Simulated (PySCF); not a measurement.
The PySCF input:
```python
from pyscf import gto, scf, dft

mol = gto.Mole()
mol.atom = '''
    C     0.03643608    1.13523166    0.30091216
    C     0.06332066   -1.14075396    0.27440395
    C     0.78434756    0.01305905   -0.32576129
    C    -0.65722656   -0.00261496   -0.44203833
    H    -0.05911017    1.19718400    1.38170604
    H     0.07077611    2.09485536   -0.19578110
    H    -0.03043843   -1.23009773    1.35343571
    H     0.12017894   -2.08747192   -0.24449230
    H    -1.46267287   -0.00400040   -1.13996730
'''
mol.basis = 'pcseg-1'
mol.spin = 1
mol.verbose = 4
mol.build()

mf = dft.UKS(mol)
mf.xc = 'b3lyp'
mf.kernel()
mf.analyze()
```

Problem. What does this run give for the <S^2>, total energy, number of basis functions, HOMO energy, dipole moment, nuclear repulsion energy?

Solution. 
```
Property                          Value
-------------------------  ------------
<S^2>                             0.752
total energy               -155.2314 Eh
number of basis functions            81
HOMO energy                    -6.56 eV
dipole moment                    1.05 D
nuclear repulsion energy    108.5272 Eh
```

These values belong to the state on which the SCF converged, which isn't shown to be the lowest.

Problem. Roughly what does it cost on one core?

Solution. around 10 core-seconds (rough).
